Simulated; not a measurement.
C₃₀H₃₄, a nanocrystal cut from hexagonal diamond, relaxed as a singlet with RKS PBE-D4/def2-SVP, starting from the GFN2-xTB geometry. Force threshold 0.03 eV/Å.

Single mean-field runs in def2-SVP are fitted with def2-universal-jkfit.

Start:

Cartesian coordinates in Å:
```
C -0.085 -2.561 -1.613
C -0.980 -2.290 -0.406
C 1.222 -3.074 0.604
C -0.208 -2.617 0.892
C -2.197 -0.472 -1.694
C -1.432 -0.813 -0.398
C -2.315 -0.548 0.841
C -0.137 -1.364 1.759
C -1.536 -0.884 2.133
C -2.750 0.915 0.875
C -1.389 0.335 3.043
C 1.145 -1.662 -1.513
C 1.920 -1.990 -0.217
C -0.060 0.159 -2.809
C -1.469 0.633 -2.457
C 0.722 -0.177 -1.522
C -0.179 0.078 -0.300
C 2.008 -0.731 0.640
C 0.595 -0.256 0.995
C -1.378 1.880 -1.578
C -0.607 1.557 -0.281
C -1.501 1.789 0.957
C 0.685 0.995 1.875
C -0.721 1.455 2.249
C 1.974 0.718 -1.397
C 2.745 0.379 -0.101
C 1.570 2.190 -1.379
C 0.664 2.428 -0.173
C 2.846 1.585 0.832
C 1.434 2.091 1.124
H 0.212 -3.610 -1.637
H -0.623 -2.383 -2.542
H -1.875 -2.920 -0.472
H 1.239 -4.036 0.092
H 1.754 -3.208 1.549
H -0.731 -3.404 1.448
H -2.297 -1.352 -2.330
H -3.216 -0.153 -1.470
H -3.204 -1.185 0.770
H 0.421 -1.594 2.676
H -2.049 -1.682 2.679
H -3.342 1.167 -0.002
H -3.399 1.099 1.732
H -2.352 0.650 3.445
H -0.759 0.073 3.897
H 1.790 -1.839 -2.383
H 2.935 -2.323 -0.464
H -0.120 -0.710 -3.465
H 0.454 0.929 -3.386
H -2.018 0.871 -3.376
H 2.549 -0.965 1.565
H -2.381 2.242 -1.352
H -0.891 2.683 -2.130
H -1.799 2.844 0.969
H 1.236 0.748 2.791
H -0.645 2.349 2.879
H 2.615 0.531 -2.267
H 3.754 0.031 -0.349
H 1.064 2.464 -2.303
H 2.452 2.827 -1.324
H 0.356 3.480 -0.158
H 3.318 1.277 1.769
H 3.470 2.370 0.404
H 1.494 2.980 1.762
```

| step | energy (eV) | largest force component (eV/Å) | SCF passes |
| --- | --- | --- | --- |
| 1 | -31606.4582 | 0.932 | 20 |
| 2 | -31606.7578 | 0.313 | 23 |
| 3 | -31606.7964 | 0.024 | 23 |

Force components are those of the run's own axes.

End:

Cartesian coordinates in Å:
```
C -0.089 -2.576 -1.627
C -0.987 -2.311 -0.410
C 1.234 -3.103 0.610
C -0.201 -2.642 0.911
C -2.217 -0.473 -1.714
C -1.452 -0.825 -0.402
C -2.336 -0.550 0.850
C -0.139 -1.382 1.783
C -1.541 -0.892 2.163
C -2.770 0.922 0.877
C -1.403 0.338 3.073
C 1.153 -1.679 -1.527
C 1.941 -2.010 -0.207
C -0.066 0.162 -2.837
C -1.485 0.640 -2.484
C 0.734 -0.180 -1.543
C -0.181 0.078 -0.303
C 2.035 -0.741 0.649
C 0.614 -0.264 1.027
C -1.393 1.893 -1.598
C -0.614 1.579 -0.284
C -1.516 1.803 0.966
C 0.694 1.008 1.900
C -0.720 1.463 2.278
C 1.992 0.727 -1.409
C 2.774 0.381 -0.090
C 1.577 2.205 -1.393
C 0.672 2.449 -0.176
C 2.873 1.600 0.841
C 1.454 2.104 1.144
H 0.201 -3.644 -1.675
H -0.637 -2.386 -2.569
H -1.896 -2.948 -0.472
H 1.242 -4.074 0.077
H 1.780 -3.268 1.563
H -0.739 -3.435 1.472
H -2.323 -1.368 -2.359
H -3.255 -0.152 -1.489
H -3.234 -1.202 0.777
H 0.427 -1.615 2.714
H -2.064 -1.706 2.710
H -3.365 1.174 -0.022
H -3.447 1.116 1.732
H -2.387 0.662 3.466
H -0.785 0.079 3.959
H 1.810 -1.854 -2.407
H 2.970 -2.341 -0.464
H -0.123 -0.719 -3.507
H 0.456 0.943 -3.426
H -2.042 0.879 -3.415
H 2.583 -0.978 1.588
H -2.412 2.267 -1.370
H -0.900 2.713 -2.159
H -1.813 2.875 0.977
H 1.254 0.757 2.830
H -0.643 2.373 2.910
H 2.642 0.532 -2.290
H 3.794 0.023 -0.348
H 1.059 2.480 -2.331
H 2.469 2.862 -1.356
H 0.356 3.515 -0.155
H 3.375 1.307 1.788
H 3.499 2.399 0.395
H 1.507 3.008 1.788
```

By distances, no bond broke or formed. The bond that changes most is C17–C19, from 1.55 to 1.59 Å (atoms count from 1).

No frequencies were taken in this run, so the end may be a saddle point.

Hardware: 2 threads of AMD EPYC 7R13 on a shared host and a share (18 GiB) of an NVIDIA H100 80GB HBM3. Wall time 28 s, peak host memory 1.1 GiB.
